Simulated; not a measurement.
All-electron atom: Bh I in [Rn] 5f14 6d5 7s2.

Method: Dirac Kohn-Sham, PBE, spin-unpolarised, spherical densities, finite nucleus; open shells fill j = l - 1/2 first; Fermi nuclear charge, rms radius 5.97 fm (estimated from 0.836 A^(1/3) + 0.57 fm); computed with a radial shooting solver on a logarithmic mesh with Libxc functionals.

Energy parts (eV):
| part | energy |
|---|---|
| total | -1137239.37 |
| kinetic | 1547315.09 |
| electron-nucleus | -3079311.69 |
| Hartree | 412192.50 |
| exchange-correlation | -17435.28 |

Orbitals (lengths in bohr, moments of r in powers of bohr; r(90%) holds 90 % of the orbital's charge):
orbital  occ.  eigenvalue (eV)      <r^2>  r(90%)      <r>       <r^4>  small-component weight
1s1/2       2        -169245.8  0.0001652  0.0202  0.01070   8.338e-08                1.83e-01
2s1/2       2        -33631.96   0.002367  0.0706  0.04394  0.00001033                4.47e-02
2p1/2       2        -32691.79   0.001554  0.0600  0.03454   5.528e-06                4.52e-02
2p3/2       4        -24301.36   0.002704  0.0767  0.04705  0.00001446                3.52e-02
3s1/2       2        -8885.638    0.01551   0.172   0.1157   0.0003693                1.56e-02
3p1/2       2        -8433.506    0.01364   0.164   0.1074   0.0003015                1.57e-02
3p3/2       4        -6426.383    0.01962   0.195   0.1297   0.0006033                1.27e-02
3d3/2       4        -5717.374    0.01443   0.173   0.1108   0.0003669                1.26e-02
3d5/2       6        -5355.073    0.01597   0.181   0.1171   0.0004401                1.20e-02
4s1/2       2        -2463.727    0.07005   0.357   0.2487    0.007020                6.00e-03
4p1/2       2        -2246.422    0.06836   0.355   0.2446    0.006841                5.92e-03
4p3/2       4        -1685.386    0.09294   0.412   0.2859     0.01249                4.79e-03
4d3/2       4        -1345.504    0.08905   0.411   0.2780     0.01207                4.56e-03
4d5/2       6        -1250.634    0.09623   0.426   0.2894     0.01403                4.32e-03
4f5/2       6        -803.3642    0.08406   0.412   0.2696     0.01203                3.97e-03
4f7/2       8        -776.0181    0.08727   0.419   0.2749     0.01291                3.87e-03
5s1/2       2        -602.5978     0.2769   0.701   0.4974      0.1067                2.20e-03
5p1/2       2        -508.3888     0.2902   0.721   0.5080      0.1190                2.09e-03
5p3/2       4        -354.2418     0.3935   0.839   0.5920      0.2191                1.64e-03
5d3/2       4        -216.7655     0.4568   0.917   0.6345      0.3089                1.40e-03
5d5/2       6        -194.4351     0.4961   0.956   0.6613      0.3652                1.31e-03
6s1/2       2         -95.8137      1.246    1.49    1.057       2.209                5.87e-04
6p1/2       2         -64.7499      1.480    1.64    1.148       3.216                4.95e-04
6p3/2       4         -37.2279      2.231    2.03    1.408       7.491                3.29e-04
5f5/2       6         -37.0313     0.7987    1.26   0.8223       1.160                8.55e-04
5f7/2       8         -32.9516     0.8446    1.30   0.8447       1.314                8.17e-04
7s1/2       2          -7.0491      9.671    4.30    2.916       149.5                7.14e-05
6d3/2       4          -5.0184      5.418    3.34    2.129       58.55                1.43e-04
6d5/2       1          -3.4353      6.747    3.76    2.359       96.25                1.17e-04

The highest occupied level is 6d5/2 at -3.435 eV. Summed over all electrons, <r^2> = 84.29 bohr^2, which gives a Langevin (diamagnetic) susceptibility term of -66.8 x 10^-6 cm^3/mol.

Time and hardware: the run behind this took 0.41 s of wall time on one thread (processor not recorded).
